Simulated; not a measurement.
Saddle point of CH$_{5}$BFN, closed shell (CH₅BFN ([CH3][B]([NH2])[F]) → CH₄BN ([CH3][B][NH]) + HF; bonds formed: F2–H4; bonds broken: B1–F2, N3–H4), PBE0-D4/def2-TZVP structure:

B1  (0.038, -0.291, -0.026)
F2  (0.195, -0.123, 1.840)
N3  (0.228, -1.574, 0.111)
H4  (0.294, -1.111, 1.453)
C5  (-0.211, 1.103, -0.612)
H6  (0.278, -2.367, -0.496)
H7  (0.615, 1.775, -0.372)
H8  (-1.124, 1.537, -0.200)
H9  (-0.311, 1.050, -1.699)
(Å)

Energies are electronic, without zero-point energy. Barriers and step energies count from the start structure reached by relaxing down the imaginary mode; all methods use the PBE0-D4 structures, on which another method's saddle can fall below an end. Program: an electronic-structure code. Basis: def2-TZVPP, with def2-QZVPP for the basis limit. Cores are frozen in the correlated methods. B3LYP uses VWN-RPA correlation. Extrapolation: Hartree–Fock as exp(−7.88 √X), correlation as X^−2.97.

| method | barrier (eV) | step energy (eV) |
| --- | --- | --- |
| SPW92 | 2.822 | 2.608 |
| PBE-D4 | 2.868 | 2.407 |
| BLYP-D4 | ? | 2.295 |
| r2SCAN-D4 | 3.068 | 2.579 |
| B97M-V | 3.219 | 2.612 |
| PBE0-D4 | 3.120 | 2.568 |
| B3LYP-D4 | 3.096 | 2.449 |
| r2SCAN0-D4 | 3.230 | 2.668 |
| BHLYP-D4 | ? | 2.646 |
| CAM-B3LYP-D4 | 3.169 | 2.557 |
| wB97X-V | 3.191 | 2.609 |
| wB97M-V | 3.115 | 2.537 |
| B2PLYP | 3.136 | 2.458 |
| PBE-QIDH | 3.248 | 2.624 |
| RPA on PBE | 3.147 | 2.479 |
| HF | ? | 2.751 |
| MP2 | 3.136 | 2.449 |
| CCSD | 3.306 | 2.557 |
| CCSD(T) | 3.192 | 2.497 |

**Question.** Fill in the withheld barriers. (To be estimated.)

**Answer.** Computed: BLYP-D4 2.890; HF 3.745; BHLYP-D4 3.376 eV. Each is the energy of the saddle less that of the start structure, by the same method.

For comparison, the barrier by CCSD(T) at an estimated basis limit (MP2 extrapolated from triple and quadruple zeta, plus CCSD(T) − MP2 in triple zeta) is 3.173 eV.

The T1 diagnostic stays at or below 0.015.

Labels in which every atom is bracketed show which atoms are joined, not bond orders.

For scale, one of the runs: CCSD(T)/def2-TZVPP, 194 basis functions, launched by `dft run in.yaml --threads 2 --pin off --events-out ev --progress --plain --max-ram 4352MiB`. The run took 69 s on 2 CPU threads of an Arm Neoverse V1 (shared host), with 2.4 GiB of host memory at its peak.
